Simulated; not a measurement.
Reactions of CH8SeSi2, SMILES `C[SiH2][SiH2][SeH]`.

Program: an electronic-structure code. Geometries: PBE0-D4/def2-TZVP. ΔE: electronic, gas phase. CCSD(T)/CBS adds triple-zeta CCSD(T) − MP2 to the extrapolated MP2 energy (def2 sets, frozen cores). This one scheme is used for every species. DFT in def2-TZVPP. For As, Se outer-core shells are correlated without core-valence functions, which leaves a few kJ/mol of doubt a bond. Scalar relativity is left out up to krypton. One conformer a species, not always the lowest.

```tsv
reaction	CCSD(T)/CBS(def2) (kcal/mol)
`C[SiH2][SiH2][SeH]` + `C=C=CO` → `C=C=COC` + `[SiH3][SiH2][SeH]`	19.1
`C[SiH2][SiH2][SeH]` + NH₃ → `N[SiH2][SeH]` + `C[SiH3]`	-11.7
`C[SiH2][SiH2][SeH]` + `FBF` → `C[SiH2]B(F)F` + `[SiH3][SeH]`	7.6
`C[SiH2][SiH2][SeH]` + `P[SeH]` → `P[Se][SiH2][SeH]` + `C[SiH3]`	-15.5
`C[SiH2][SiH2][SeH]` + `OCO` → `C[SiH2]OCO` + `[SiH3][SeH]`	-20.2
`C[SiH2][SiH2][SeH]` + `O[AsH2]` → `C[SiH2][AsH]O` + `[SiH3][SeH]`	?
`C[SiH2][SiH2][SeH]` + H₂S → `C[SiH2][SiH2]S` + H₂Se	2.2
`C[SiH2][SiH2][SeH]` + `C=N` → `C[SiH2][SiH2]C=N` + H₂Se	?
`C[SiH2][SiH2][SeH]` + `O[SiH2]F` → `C[SiH2]O[SiH2]F` + `[SiH3][SeH]`	-25.5
`C[SiH2][SiH2][SeH]` + `C=C(N)[SiH3]` → `N[SiH2][SiH2][SeH]` + `C=C(C)[SiH3]`	?
```

Q: Fill in the missing values. (Estimate.)

A: The calculation gave: `C[SiH2][SiH2][SeH]` + `O[AsH2]` → `C[SiH2][AsH]O` + `[SiH3][SeH]`: -5.2 kcal/mol; `C[SiH2][SiH2][SeH]` + `C=N` → `C[SiH2][SiH2]C=N` + H₂Se: +17.6 kcal/mol; `C[SiH2][SiH2][SeH]` + `C=C(N)[SiH3]` → `N[SiH2][SiH2][SeH]` + `C=C(C)[SiH3]`: -14.0 kcal/mol.

Largest T1 diagnostic: 0.013, for `FBF`.

Wall-clock times of runs on species here (3 to 14 atoms): PBE0-D4/def2-TZVPP single point (26 runs), 0.25 to 19 s each; PBE0-D4/def2-TZVP relaxation (26 runs), 0.6 s to 4 min each; PBE0-D4/def2-TZVP vibrational analysis (18 runs), 2.9 s to 7.7 min each; CCSD(T)/def2-TZVPP single point (26 runs), 0.3 s to 15 min each. They ran on 2 to 4 threads of various AMD EPYC, Arm Neoverse and Intel Xeon processors (where recorded). Some hosts were shared, so the times are rough. The program was a development build.
